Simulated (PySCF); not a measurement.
NQR parameters of `CC#[N]->[Au][C]#N`, C3H3AuN2

Geometry:
```
atom   x (Å)   y (Å)   z (Å)
 Au1   0.038  -0.001  -2.197
  N2   0.038  -0.005  -0.172
  C3   0.023  -0.008   0.980
  C4   0.000  -0.013   2.426
  H5  -0.927   0.458   2.784
  H6   0.863   0.547   2.815
  H7   0.045  -1.048   2.795
  C8   0.031   0.000  -4.147
  N9   0.023   0.000  -5.310
```

Calculated values (PySCF integrals, density fitting): field gradients with picture change, PBE0/pcSseg-1 (x2c-TZVPall-2c with s functions decontracted on Au), 2c X2C, spin–orbit coupling included (SNSO), isolated molecule, Gaussian nuclear model, structure from PBE0-D3(BJ)/def2-SVP.

Quadrupole moments (barn): 197Au 0.547, 14N 0.02044. Density functionals give field gradients at transition metals only roughly, most of all for d10 centres.

Q: Give Vzz, the asymmetry η and eQq/h.

A: 
| nucleus | atoms | Vzz (au) | η | eQq/h (MHz) |
| --- | --- | --- | --- | --- |
| 197Au | Au1 | -6.683 | 0.00 | -859.0 |
| 14N | N2 | -0.466 | 0.00 | -2.24 |
| 14N | N9 | -0.989 | 0.00 | -4.75 |

Q: Where would the pure NQR of 197Au at Au1 lie?

A: I = 3/2: ν = ½|eQq/h|(1 + η²/3)^½ = 429 MHz, an estimate for the free molecule; solids mostly lie some per cent lower.

Q: What do the heavy atoms' gradients become without picture change?

A: 
| atoms | with picture change | without |
| --- | --- | --- |
| Au1 | -6.683 | -9.938 |

Vzz in au. Without picture change the untransformed operator acts on decoupled orbitals, whose amplitude near the nucleus is too large.

Cost: the PySCF run behind this (9 atoms in its input) took 4.8 min (wall time) on one thread of Arm Neoverse V2, with a peak memory of 1.5 GiB. The host was shared with other jobs.
